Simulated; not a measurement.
Species: Pa8+. Configuration: [Hg] 6p3 (the NIST ground configuration). Calculated with a radial shooting solver on a logarithmic mesh with Libxc functionals: scalar-relativistic Kohn-Sham, r2SCAN, spin-polarised, spherical densities, finite nucleus; open shells are filled with parallel spins first (spin-orbit coupling, left out, can overturn this in heavy ions); meta-GGA in the generalised Kohn-Sham scheme; Fermi nuclear charge, rms radius 5.6995 fm.

Radial electron density D(r) = 4 pi r^2 rho(r):

r (bohr),D(r) (e/bohr),spin D(r)
0.0007354,13.77,-0.000156
0.0008493,16.75,-0.000187
0.0009808,20.30,-0.000221
0.001133,24.50,-0.000259
0.001308,29.44,-0.000298
0.001511,35.19,-0.000336
0.001759,42.21,-0.000368
0.002031,49.79,-0.000382
0.002346,58.27,-0.000365
0.002709,67.57,-0.000294
0.003129,77.54,-0.000134
0.003613,87.92,0.000170
0.004173,98.33,0.000694
0.004819,108.3,0.00155
0.005566,117.2,0.00291
0.006428,124.3,0.00498
0.007423,129.1,0.00805
0.008573,131.0,0.0125
0.009901,130.0,0.0188
0.01143,126.5,0.0273
0.01321,121.7,0.0384
0.01525,117.1,0.0521
0.01775,115.2,0.0690
0.0205,118.2,0.0857
0.02368,127.1,0.101
0.02735,141.2,0.109
0.03158,157.7,0.108
0.03648,171.8,0.0924
0.04212,178.3,0.0629
0.04865,174.5,0.0265
0.05618,162.1,-0.00193
0.06489,147.9,-0.00274
0.07494,140.8,0.0375
0.08654,145.9,0.112
0.09995,159.8,0.182
0.1154,170.6,0.198
0.1333,166.1,0.132
0.154,144.5,0.0295
0.1792,116.7,-0.00451
0.207,103.3,0.111
0.239,108.4,0.305
0.2761,120.2,0.386
0.3188,120.4,0.243
0.3682,102.0,0.0208
0.4252,74.54,0.0344
0.4911,52.25,0.405
0.5672,41.48,0.824
0.655,37.83,0.825
0.7564,33.95,0.331
0.8736,27.07,-0.0883
1.009,19.23,0.218
1.165,13.06,1.31
1.346,9.058,2.47
1.554,6.267,2.90
1.809,3.793,2.35
2.089,1.920,1.39
2.413,0.7451,0.593
2.787,0.2110,0.179
3.218,0.04181,0.0372
3.717,0.005557,0.00513
4.293,0.0004702,0.000446

D(r) has 4 maxima, at r = 0.00878, 0.0428, 0.120, 0.297 bohr, and minima at 0.0176, 0.0761, 0.212 bohr, inside which lie 1.85, 10.88, 30.05 electrons.

The run behind this took 0.35 s of wall time on one thread (processor not recorded).
